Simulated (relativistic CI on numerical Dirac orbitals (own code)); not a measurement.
# Line list: Forbidden lines, Pa⁴⁶⁺

These numbers are calculated, not measured: Dirac-Coulomb-Breit CI, orbitals from a KLI potential per configuration, a model potential for QED, unscaled Slater integrals (own radial code, finite nucleus).

Configurations in the expansion (outside the closed core [Ar] 3d10): 4s²4p⁶4d⁹, 4s²4p⁶4d⁸4f, 4s²4p⁵4d¹⁰, 4s²4p⁵4d⁹4f, 4s4p⁶4d¹⁰, 4s4p⁶4d⁹4f, 4s²4p⁶4d⁸5s, 4s²4p⁶4d⁷4f5s, 4s²4p⁶4d⁸5p, 4s²4p⁶4d⁸5d, 4s²4p⁵4d⁹5s. Double excitations out of closed p, d and f shells are left out; levels of such configurations are missing from the list, as are those of other unlisted configurations, and high levels can miss mixing partners.

| λ vac (nm) | Lower | Upper | Type | A (s⁻¹) | E lower (cm⁻¹) | E upper (cm⁻¹) |
| --- | --- | --- | --- | --- | --- | --- |
| 3.6383 | 4s²4p⁶4d⁹ ²D5/2 [1] | 4s²4p⁶4d⁸4f ⁴F°9/2 [42] | M2 | 3.67e+04 | 0 | 2748503 |
| 4.2410 | 4s²4p⁶4d⁹ ²D5/2 [1] | 4s²4p⁶4d⁸4f ²G°9/2 [17] | M2 | 1.63e+05 | 0 | 2357959 |
| 20.194 | 4s²4p⁶4d⁸4f ⁴H°11/2 [9] | 4s²4p⁶4d⁸4f ²I°11/2 [48] | M1 | 2.50e+05 | 2278352 | 2773544 |
| 21.094 | 4s²4p⁶4d⁸4f ⁴F°7/2 [5] | 4s²4p⁶4d⁸4f ²G°9/2 [38] | M1 | 7.66e+04 | 2227160 | 2701231 |
| 22.804 | 4s²4p⁶4d⁸4f ⁴G°9/2 [7] | 4s²4p⁶4d⁸4f ²G°9/2 [38] | M1 | 2.58e+05 | 2262705 | 2701231 |
| 22.884 | 4s²4p⁶4d⁸4f ⁴F°7/2 [5] | 4s²4p⁶4d⁸4f ⁴H°9/2 [35] | M1 | 1.05e+05 | 2227160 | 2664142 |
| 23.313 | 4s²4p⁶4d⁸4f ²I°13/2 [6] | 4s²4p⁶4d⁸4f ²K°13/2 [37] | M1 | 3.44e+05 | 2254158 | 2683098 |
| 23.869 | 4s²4p⁶4d⁸4f ⁴I°15/2 [15] | 4s²4p⁶4d⁸4f ⁴I°13/2 [46] | M1 | 1.29e+06 | 2348715 | 2767676 |
| 23.955 | 4s²4p⁶4d⁹ ²D5/2 [1] | 4s²4p⁶4d⁹ ²D3/2 [2] | M1 | 1.17e+06 | 0 | 417457 |
| 24.775 | 4s²4p⁶4d⁸4f ²I°13/2 [6] | 4s²4p⁶4d⁸4f ⁴I°11/2 [33] | M1 | 1.28e+06 | 2254158 | 2657795 |
| 24.910 | 4s²4p⁶4d⁸4f ⁴G°9/2 [7] | 4s²4p⁶4d⁸4f ⁴H°9/2 [35] | M1 | 1.64e+05 | 2262705 | 2664142 |
| 24.938 | 4s²4p⁶4d⁸4f ⁴H°13/2 [18] | 4s²4p⁶4d⁸4f ²I°11/2 [48] | M1 | 2.17e+05 | 2372551 | 2773544 |
| 25.308 | 4s²4p⁶4d⁸4f ⁴H°13/2 [18] | 4s²4p⁶4d⁸4f ⁴I°13/2 [46] | M1 | 1.71e+05 | 2372551 | 2767676 |
| 25.605 | 4s²4p⁶4d⁸4f ²G°9/2 [17] | 4s²4p⁶4d⁸4f ⁴F°9/2 [42] | M1 | 3.31e+05 | 2357959 | 2748503 |
| 25.921 | 4s²4p⁶4d⁸4f ⁴H°11/2 [9] | 4s²4p⁶4d⁸4f ⁴H°9/2 [35] | M1 | 1.03e+06 | 2278352 | 2664142 |
| 26.354 | 4s²4p⁶4d⁸4f ⁴H°11/2 [9] | 4s²4p⁶4d⁸4f ⁴I°11/2 [33] | M1 | 5.76e+04 | 2278352 | 2657795 |
| 26.857 | 4s²4p⁶4d⁸4f ²H°9/2 [13] | 4s²4p⁶4d⁸4f ²G°9/2 [38] | M1 | 3.28e+05 | 2328886 | 2701231 |
| 27.148 | 4s²4p⁶4d⁸4f ²H°11/2 [20] | 4s²4p⁶4d⁸4f ⁴I°13/2 [46] | M1 | 1.02e+05 | 2399331 | 2767676 |
| 28.639 | 4s²4p⁶4d⁸4f ²H°11/2 [20] | 4s²4p⁶4d⁸4f ⁴F°9/2 [42] | M1 | 2.08e+05 | 2399331 | 2748503 |
| 41.296 | 4s²4p⁶4d⁸4f ⁴G°7/2 [27] | 4s²4p⁶4d⁸4f ⁴F°9/2 [42] | M1 | 2.16e+05 | 2506347 | 2748503 |

Terms are leading LS components. Brackets give the number of a level in order of energy, since labels repeat. The list gives strong lines, with weight on those to low levels, among the lowest 200 of 793 levels, so that lines to higher ones, which can be the strongest, are missing. Levels whose partners in the same complex of configurations lie outside the list can be far off, and so can their lines. Rates are taken at the computed energies, electric ones in the length gauge.

At this charge energies of transitions that change n are usually good to better than 1 %, and those within a shell (Δn = 0) to a few per cent.

LS names give the leading component of a level, which can be under half, so a name can repeat, a term be missing and a line seem to break the LS rules.

Timing: the calculation behind this took 1.2 s on one thread of Arm Neoverse N1. The host was shared with other jobs, which can slow a run.
